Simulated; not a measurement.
Species: adamantane-like cage (HGe)3(2,2,2-trifluoroethylGe)O6 (charge 0, multiplicity 1).

All values below come from PBE0-D3(BJ)/def2-SVP. No frequencies were computed at this level.

Input:
```yaml
crystal:
  periodic: [false, false, false]
  atoms:
    - { symbol: Ge, position_ang: [0.136162, 0.49181, 0.273225] }
    - { symbol: Ge, position_ang: [0.149849, -1.642856, -1.806838] }
    - { symbol: Ge, position_ang: [-1.910339, 0.502999, -1.904477] }
    - { symbol: Ge, position_ang: [-2.019302, -1.569643, 0.230593] }
    - { symbol: O, position_ang: [1.072724, -0.590944, -0.736581] }
    - { symbol: O, position_ang: [-0.875211, 1.43287, -0.838812] }
    - { symbol: O, position_ang: [-0.980826, -0.524222, 1.185844] }
    - { symbol: O, position_ang: [-2.898344, -0.511497, -0.863734] }
    - { symbol: O, position_ang: [-0.956544, -2.53879, -0.779098] }
    - { symbol: O, position_ang: [-0.848576, -0.584122, -2.789484] }
    - { symbol: H, position_ang: [1.027057, -2.519451, -2.616156] }
    - { symbol: H, position_ang: [-2.723641, 1.355835, -2.802169] }
    - { symbol: H, position_ang: [-2.921284, -2.393394, 1.068385] }
    - { symbol: C, position_ang: [1.142649, 1.70719, 1.447652] }
    - { symbol: C, position_ang: [2.353394, 0.916972, 1.823945] }
    - { symbol: F, position_ang: [3.168899, 0.741276, 0.780128] }
    - { symbol: F, position_ang: [3.081275, 1.473552, 2.796384] }
    - { symbol: F, position_ang: [2.006391, -0.309206, 2.251813] }
    - { symbol: H, position_ang: [0.562561, 1.938157, 2.338507] }
    - { symbol: H, position_ang: [1.433107, 2.623463, 0.940573] }
basis:
  gaussian: { orbitals: def2-svp }
hamiltonian:
  xc: pbe0
  dispersion: d3bj
relax:
  max_steps: 150
```

Output:

```
[...]
3214 factors; integrals over basis functions are off by at most 2.4e-4 eV
mean field evaluation 1: about -248549.2445 eV, gradient 1.2e2 eV
mean field evaluation 2: about -248520.9234 eV, gradient 1.7e2 eV
mean field evaluation 4: about -248572.4582 eV, gradient 4.8e0 eV
mean field evaluation 8: about -248572.5917 eV, gradient 1.5e-1 eV
mean field evaluation 16: about -248572.5917 eV, gradient 4.7e-5 eV
mean field -248572.59168596 eV, -9134.8742559051 hartree, gradient 4.8e-5 eV, S^2 0.000000; 0 other end points of the search recorded, 0 dependent functions left out
reference -248572.59172359 eV, -9134.8742572878 hartree; 110, 110 occupied and 197, 197 virtual orbitals, 3214 factors
relax step   1: F+E_penalty+E_count = -248573.30074395 eV  Δ(F+E_penalty+E_count) = +0.000e0 eV  max|allowed force component| = 1.239e0 eV/Å  Δτ_max = 0.0000 Å  (29 SCF iters, accepted)
these checks for a lower state are left out or cut short: starts, cluster_reference, orbital_swaps, neighbouring_geometries, increment
3214 factors; integrals over basis functions are off by at most 2.4e-4 eV
mean field -248572.81805598 eV, -9134.8825748496 hartree, gradient 2.0e-5 eV, S^2 0.000000; 0 other end points of the search recorded, 0 dependent functions left out
reference -248572.81809383 eV, -9134.8825762406 hartree; 110, 110 occupied and 197, 197 virtual orbitals, 3214 factors
relax step   2: F+E_penalty+E_count = -248573.51647285 eV  Δ(F+E_penalty+E_count) = -2.157e-1 eV  max|allowed force component| = 4.000e-1 eV/Å  Δτ_max = 0.1493 Å  (31 SCF iters, accepted)
these checks for a lower state are left out or cut short: starts, cluster_reference, orbital_swaps, neighbouring_geometries, increment
3214 factors; integrals over basis functions are off by at most 2.5e-4 eV
mean field -248572.85184685 eV, -9134.8838166413 hartree, gradient 2.5e-5 eV, S^2 0.000000; 0 other end points of the search recorded, 0 dependent functions left out
reference -248572.85188466 eV, -9134.8838180307 hartree; 110, 110 occupied and 197, 197 virtual orbitals, 3214 factors
relax step   3: F+E_penalty+E_count = -248573.54783267 eV  Δ(F+E_penalty+E_count) = -3.136e-2 eV  max|allowed force component| = 1.798e-1 eV/Å  Δτ_max = 0.0634 Å  (31 SCF iters, accepted)
these checks for a lower state are left out or cut short: starts, cluster_reference, orbital_swaps, neighbouring_geometries, increment
3214 factors; integrals over basis functions are off by at most 2.5e-4 eV
mean field evaluation 32: about -248572.7346 eV, gradient 3.8e0 eV
mean field -248572.85991462 eV, -9134.8841131262 hartree, gradient 2.4e-5 eV, S^2 0.000000; 0 other end points of the search recorded, 0 dependent functions left out
reference -248572.85995231 eV, -9134.8841145114 hartree; 110, 110 occupied and 197, 197 virtual orbitals, 3214 factors
relax step   4: F+E_penalty+E_count = -248573.55451538 eV  Δ(F+E_penalty+E_count) = -6.683e-3 eV  max|allowed force component| = 1.005e-1 eV/Å  Δτ_max = 0.0595 Å  (31 SCF iters, accepted)
these checks for a lower state are left out or cut short: starts, cluster_reference, orbital_swaps, neighbouring_geometries, increment
3214 factors; integrals over basis functions are off by at most 2.5e-4 eV
mean field -248572.85509872 eV, -9134.8839361453 hartree, gradient 2.4e-5 eV, S^2 0.000000; 0 other end points of the search recorded, 0 dependent functions left out
reference -248572.85513640 eV, -9134.8839375299 hartree; 110, 110 occupied and 197, 197 virtual orbitals, 3214 factors
relax step   5: F+E_penalty+E_count = -248573.54951980 eV  Δ(F+E_penalty+E_count) = +4.996e-3 eV  max|allowed force component| = 4.702e-1 eV/Å  Δτ_max = 0.0656 Å  (30 SCF iters, rejected (line search))
these checks for a lower state are left out or cut short: starts, cluster_reference, orbital_swaps, neighbouring_geometries, increment
3214 factors; integrals over basis functions are off by at most 2.5e-4 eV
mean field -248572.86197385 eV, -9134.8841888015 hartree, gradient 2.4e-5 eV, S^2 0.000000; 0 other end points of the search recorded, 0 dependent functions left out
reference -248572.86201151 eV, -9134.8841901854 hartree; 110, 110 occupied and 197, 197 virtual orbitals, 3214 factors
relax step   6: F+E_penalty+E_count = -248573.55625276 eV  Δ(F+E_penalty+E_count) = -1.737e-3 eV  max|allowed force component| = 2.206e-2 eV/Å  Δτ_max = 0.0325 Å  (31 SCF iters, accepted)
these checks for a lower state are left out or cut short: starts, cluster_reference, orbital_swaps, neighbouring_geometries, increment
3214 factors; integrals over basis functions are off by at most 2.5e-4 eV
mean field -248572.86342472 eV, -9134.8842421201 hartree, gradient 2.4e-5 eV, S^2 0.000000; 0 other end points of the search recorded, 0 dependent functions left out
reference -248572.86346235 eV, -9134.8842435030 hartree; 110, 110 occupied and 197, 197 virtual orbitals, 3214 factors
relax step   7: F+E_penalty+E_count = -248573.55708685 eV  Δ(F+E_penalty+E_count) = -8.341e-4 eV  max|allowed force component| = 3.720e-2 eV/Å  Δτ_max = 0.0426 Å  (31 SCF iters, accepted)
these checks for a lower state are left out or cut short: starts, cluster_reference, orbital_swaps, neighbouring_geometries, increment
3214 factors; integrals over basis functions are off by at most 2.5e-4 eV
mean field evaluation 64: about -248572.8639 eV, gradient 2.8e-4 eV
mean field -248572.86388984 eV, -9134.8842592128 hartree, gradient 2.4e-5 eV, S^2 0.000000; 0 other end points of the search recorded, 0 dependent functions left out
reference -248572.86392747 eV, -9134.8842605958 hartree; 110, 110 occupied and 197, 197 virtual orbitals, 3214 factors
relax step   8: F+E_penalty+E_count = -248573.55729570 eV  Δ(F+E_penalty+E_count) = -2.088e-4 eV  max|allowed force component| = 1.340e-2 eV/Å  Δτ_max = 0.0224 Å  (31 SCF iters, accepted)
these checks for a lower state are left out or cut short: starts, cluster_reference, orbital_swaps, neighbouring_geometries, increment
3214 factors; integrals over basis functions are off by at most 2.5e-4 eV
mean field -248572.86404147 eV, -9134.8842647852 hartree, gradient 2.4e-5 eV, S^2 0.000000; 0 other end points of the search recorded, 0 dependent functions left out
reference -248572.86407912 eV, -9134.8842661690 hartree; 110, 110 occupied and 197, 197 virtual orbitals, 3214 factors
relax step   9: F+E_penalty+E_count = -248573.55739418 eV  Δ(F+E_penalty+E_count) = -9.848e-5 eV  max|allowed force component| = 4.982e-3 eV/Å  Δτ_max = 0.0154 Å  (31 SCF iters, accepted)
these checks for a lower state are left out or cut short: starts, cluster_reference, orbital_swaps, neighbouring_geometries, increment
3214 factors; integrals over basis functions are off by at most 2.5e-4 eV
mean field -248572.86409449 eV, -9134.8842667337 hartree, gradient 2.4e-5 eV, S^2 0.000000; 0 other end points of the search recorded, 0 dependent functions left out
reference -248572.86413218 eV, -9134.8842681188 hartree; 110, 110 occupied and 197, 197 virtual orbitals, 3214 factors
relax step  10: F+E_penalty+E_count = -248573.55747882 eV  Δ(F+E_penalty+E_count) = -8.464e-5 eV  max|allowed force component| = 1.114e-2 eV/Å  Δτ_max = 0.0188 Å  (31 SCF iters, accepted)
these checks for a lower state are left out or cut short: starts, cluster_reference, orbital_swaps, neighbouring_geometries, increment
3214 factors; integrals over basis functions are off by at most 2.5e-4 eV
mean field -248572.86413559 eV, -9134.8842682442 hartree, gradient 2.4e-5 eV, S^2 0.000000; 0 other end points of the search recorded, 0 dependent functions left out
reference -248572.86417332 eV, -9134.8842696308 hartree; 110, 110 occupied and 197, 197 virtual orbitals, 3214 factors
relax step  11: F+E_penalty+E_count = -248573.55756112 eV  Δ(F+E_penalty+E_count) = -8.230e-5 eV  max|allowed force component| = 1.068e-2 eV/Å  Δτ_max = 0.0240 Å  (31 SCF iters, accepted)
these checks for a lower state are left out or cut short: starts, cluster_reference, orbital_swaps, neighbouring_geometries, increment
3214 factors; integrals over basis functions are off by at most 2.6e-4 eV
mean field -248572.86419980 eV, -9134.8842706038 hartree, gradient 2.4e-5 eV, S^2 0.000000; 0 other end points of the search recorded, 0 dependent functions left out
reference -248572.86423755 eV, -9134.8842719910 hartree; 110, 110 occupied and 197, 197 virtual orbitals, 3214 factors
relax step  12: F+E_penalty+E_count = -248573.55763693 eV  Δ(F+E_penalty+E_count) = -7.580e-5 eV  max|allowed force component| = 1.947e-2 eV/Å  Δτ_max = 0.0369 Å  (31 SCF iters, accepted)
these checks for a lower state are left out or cut short: starts, cluster_reference, orbital_swaps, neighbouring_geometries, increment
3214 factors; integrals over basis functions are off by at most 2.6e-4 eV
mean field evaluation 96: about -248572.7821 eV, gradient 1.9e-3 eV
mean field -248572.86426221 eV, -9134.8842728973 hartree, gradient 2.4e-5 eV, S^2 0.000000; 0 other end points of the search recorded, 0 dependent functions left out
reference -248572.86429995 eV, -9134.8842742843 hartree; 110, 110 occupied and 197, 197 virtual orbitals, 3214 factors
relax step  13: F+E_penalty+E_count = -248573.55767898 eV  Δ(F+E_penalty+E_count) = -4.205e-5 eV  max|allowed force component| = 1.876e-2 eV/Å  Δτ_max = 0.0117 Å  (32 SCF iters, accepted)
these checks for a lower state are left out or cut short: starts, cluster_reference, orbital_swaps, neighbouring_geometries, increment
3214 factors; integrals over basis functions are off by at most 2.6e-4 eV
mean field -248572.86431078 eV, -9134.8842746823 hartree, gradient 2.4e-5 eV, S^2 0.000000; 0 other end points of the search recorded, 0 dependent functions left out
reference -248572.86434851 eV, -9134.8842760689 hartree; 110, 110 occupied and 197, 197 virtual orbitals, 3214 factors
relax step  14: F+E_penalty+E_count = -248573.55771354 eV  Δ(F+E_penalty+E_count) = -3.456e-5 eV  max|allowed force component| = 1.384e-2 eV/Å  Δτ_max = 0.0125 Å  (32 SCF iters, accepted)
these checks for a lower state are left out or cut short: starts, cluster_reference, orbital_swaps, neighbouring_geometries, increment
3214 factors; integrals over basis functions are off by at most 2.6e-4 eV
mean field -248572.86431496 eV, -9134.8842748359 hartree, gradient 2.4e-5 eV, S^2 0.000000; 0 other end points of the search recorded, 0 dependent functions left out
reference -248572.86435268 eV, -9134.8842762222 hartree; 110, 110 occupied and 197, 197 virtual orbitals, 3214 factors
relax step  15: F+E_penalty+E_count = -248573.55772993 eV  Δ(F+E_penalty+E_count) = -1.639e-5 eV  max|allowed force component| = 7.784e-3 eV/Å  Δτ_max = 0.0121 Å  (32 SCF iters, accepted)
these checks for a lower state are left out or cut short: starts, cluster_reference, orbital_swaps, neighbouring_geometries, increment
3214 factors; integrals over basis functions are off by at most 2.6e-4 eV
mean field -248572.86431163 eV, -9134.8842747136 hartree, gradient 1.5e-5 eV, S^2 0.000000; 0 other end points of the search recorded, 0 dependent functions left out
reference -248572.86434935 eV, -9134.8842760998 hartree; 110, 110 occupied and 197, 197 virtual orbitals, 3214 factors
relax step  16: F+E_penalty+E_count = -248573.55773555 eV  Δ(F+E_penalty+E_count) = -5.623e-6 eV  max|allowed force component| = 3.250e-3 eV/Å  Δτ_max = 0.0102 Å  (25 SCF iters, accepted)
3214 factors; integrals over basis functions are off by at most 2.6e-4 eV
mean field evaluation 128: about -248572.7818 eV, gradient 8.6e-1 eV
mean field -248572.86431163 eV, -9134.8842747136 hartree, gradient 1.5e-5 eV, S^2 0.000000; 1 other end points of the search recorded, 0 dependent functions left out
reference -248572.86434935 eV, -9134.8842760998 hartree; 110, 110 occupied and 197, 197 virtual orbitals, 3214 factors
Total energy: -248573.55777327 eV, -9134.9097589588 hartree
Atom 0 at     0.115599     0.445531     0.297012 Å, force     0.000474     0.001021     0.000033 eV/Å
Atom 1 at     0.120010    -1.701419    -1.831300 Å, force     0.000860    -0.000402     0.000133 eV/Å
Atom 2 at    -1.912402     0.545584    -1.945189 Å, force    -0.001548    -0.000200    -0.001040 eV/Å
Atom 3 at    -2.126769    -1.583064     0.201594 Å, force    -0.000785    -0.000567     0.000509 eV/Å
Atom 4 at     1.051032    -0.668358    -0.719906 Å, force    -0.000410    -0.000440    -0.000134 eV/Å
Atom 5 at    -0.852316     1.434414    -0.823011 Å, force     0.000618    -0.000398     0.000013 eV/Å
Atom 6 at    -1.055282    -0.556125     1.185409 Å, force     0.000267    -0.000067    -0.000266 eV/Å
Atom 7 at    -2.950289    -0.471000    -0.917878 Å, force     0.000598    -0.000277     0.000500 eV/Å
Atom 8 at    -1.048714    -2.572014    -0.810407 Å, force     0.000159     0.000352    -0.000099 eV/Å
Atom 9 at    -0.848682    -0.581246    -2.818828 Å, force    -0.000201     0.000989     0.000401 eV/Å
Atom 10 at     0.993175    -2.624102    -2.659439 Å, force    -0.000028    -0.000164    -0.000064 eV/Å
Atom 11 at    -2.699115     1.458336    -2.866655 Å, force     0.000543     0.000544    -0.000283 eV/Å
Atom 12 at    -3.088396    -2.409643     1.033861 Å, force    -0.000054    -0.000139     0.000132 eV/Å
Atom 13 at     1.156354     1.564108     1.474460 Å, force     0.000288     0.000170    -0.000889 eV/Å
Atom 14 at     2.497898     1.001201     1.858811 Å, force    -0.000972    -0.003250    -0.000064 eV/Å
Atom 15 at     3.318985     0.926195     0.811512 Å, force    -0.000850     0.000522     0.000728 eV/Å
Atom 16 at     3.092005     1.766918     2.779346 Å, force     0.000627     0.001295     0.000114 eV/Å
Atom 17 at     2.382192    -0.226320     2.376159 Å, force     0.000539     0.000415     0.000021 eV/Å
Atom 18 at     0.558236     1.711160     2.384906 Å, force     0.000376    -0.000050     0.000513 eV/Å
Atom 19 at     1.296481     2.539844     0.989243 Å, force    -0.000500     0.000647    -0.000259 eV/Å
Dipole moment:    -0.316051     0.162736    -0.077843 e Å
```

Cost: very roughly 26 core-minutes.
